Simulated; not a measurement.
Reactions of `[CH3][Cd][Cl]`.

Gas-phase electronic energies from the program, PBE0-D4/def2-TZVP geometries. CCSD(T)/CBS adds triple-zeta CCSD(T) − MP2 to the extrapolated MP2 energy (def2 sets, frozen cores). This one scheme is used for every species. Functionals use def2-TZVPP. def2 core potentials past Kr. For Br, Cd, Ge, Se, Ti, Zr outer-core shells are correlated without core-valence functions, which leaves a few kJ/mol of doubt a bond. Scalar relativity is left out up to krypton. Each species was taken in one conformer, which may not be the lowest.

```tsv
reaction	PBE-D4 (kcal/mol)	ωB97M-V (kcal/mol)	B2PLYP (kcal/mol)	MP2/CBS(def2) (kcal/mol)
`[CH3][Cd][Cl]` + `COB(F)[SiH2]F` → `C[O][Cd][Cl]` + `CB(F)[SiH2]F`	33.4	34.8	34.6	36.0
`[CH3][Cd][Cl]` + `O=C(O)O[SiH3]` → `[SiH3][O][Cd][Cl]` + `CC(=O)O`	-1.7	-3.3	-4.3	-4.1
`[CH3][Cd][Cl]` + `[OH][Zr]([F])([F])[SeH]` → `[CH3][Cd][OH]` + `[F][Zr]([F])([Cl])[SeH]`	20.8	24.7	23.0	22.7
`[CH3][Cd][Cl]` + H₂O → `[OH][Cd][Cl]` + CH₄	-2.9	-3.0	-3.8	-1.4
`[CH3][Cd][Cl]` + `[CH3][Ge]([OH])([F])[F]` → `[F][Cd][Cl]` + `[CH3][Ge]([CH3])([OH])[F]`	11.0	11.2	12.6	12.7
`[CH3][Cd][Cl]` + `CCB(Cl)Br` → `[CH3][Cd][Br]` + `CCB(Cl)Cl`	-7.3	-8.0	-7.8	-6.7
`[CH3][Cd][Cl]` + `CC[SiH](C)F` → `C[CH2][Cd][CH3]` + `C[SiH](F)Cl`	13.6	15.6	14.4	13.3
`[CH3][Cd][Cl]` + `[OH][Ti]([OH])([OH])[SH]` → `[CH3][Cd][SH]` + `[OH][Ti]([OH])([OH])[Cl]`	-5.4	-5.4	-5.3	-5.6
`[CH3][Cd][Cl]` + `CSCN` → `C[S][Cd][Cl]` + `CCN`	-15.9	-17.8	-17.7	-17.4
`[CH3][Cd][Cl]` + `NC1(F)BO1` → `[NH2][Cd][Cl]` + `CC1(F)BO1`	0.0	-0.4	-1.2	-2.0
```

Give the CCSD(T)/CBS values in the same order. (Best estimate.)

The program gave: 34.0, -5.3, 23.3, -3.0, 10.1, -7.0, 15.2, -5.0, -18.7, -2.5 kcal/mol.

Largest T1 diagnostic: 0.025, for `[OH][Ti]([OH])([OH])[SH]`.

Wall times of runs on species here (3 to 14 atoms): PBE-D4/def2-TZVPP single point (31 runs), 0.25 to 5.5 s each on 2 to 4 threads; PBE0-D4/def2-TZVP vibrational analysis (28 runs), 0.8 s to 3.4 min each on 2 to 4 threads, plus one NVIDIA H100 GPU for one of the runs. They ran on various AMD EPYC, Arm Neoverse and Intel Xeon processors (where recorded). Some hosts and some GPUs were shared, so the times are rough. The program was a development build.
